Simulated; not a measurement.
Computed with an electronic-structure code on PBE0-D4/def2-TZVP structures; ΔE is electronic, products minus reactants. CCSD(T)/CBS adds triple-zeta CCSD(T) − MP2 to the extrapolated MP2 energy (def2 sets, frozen cores). def2 core potentials past Kr. For Sn outer-core shells are correlated without core-valence functions, which leaves a few kJ/mol of doubt a bond. Each species was taken in one conformer, which may not be the lowest.

Consider the redistribution: `FBN[CH2][SnH3]` + `O[SiH2]C=S` → `S=C[SiH2][SnH3]` + `OCNBF`.

```json
{"species": "`FBN[CH2][SnH3]`", "CCSD(T)/def2-TZVPP energy (Eh)": "-435.16408"}
{"species": "`O[SiH2]C=S`", "CCSD(T)/def2-TZVPP energy (Eh)": "-802.37816"}
{"species": "`S=C[SiH2][SnH3]`", "CCSD(T)/def2-TZVPP energy (Eh)": "-942.03526"}
{"species": "`OCNBF`", "CCSD(T)/def2-TZVPP energy (Eh)": "-295.46532"}
```

**Question.** Work out ΔE.

**Answer.** ΔE = (-942.03526) + (-295.46532) − (-435.16408) − (-802.37816) = 0.04166 Eh = +109.4 kJ/mol. CCSD(T)/CBS gives +111.3 kJ/mol.

Largest T1 diagnostic among the species: 0.015.

In def2-TZVPP, CCSD(T) changes the Hartree–Fock value by +5.1 kJ/mol (the triples alone add +0.5 kJ/mol) and MP2 changes it by +13.1 kJ/mol.

Wall-clock times of runs on species here (8 to 12 atoms): PBE0-D4/def2-TZVPP single point (4 runs), 1.4 to 6.5 s each; PBE0-D4/def2-TZVP vibrational analysis (2 runs), 2.2 to 3.5 min each. They ran on 2 to 4 threads of various Arm Neoverse processors (where recorded). Some hosts were shared with other jobs. The program was a development build.
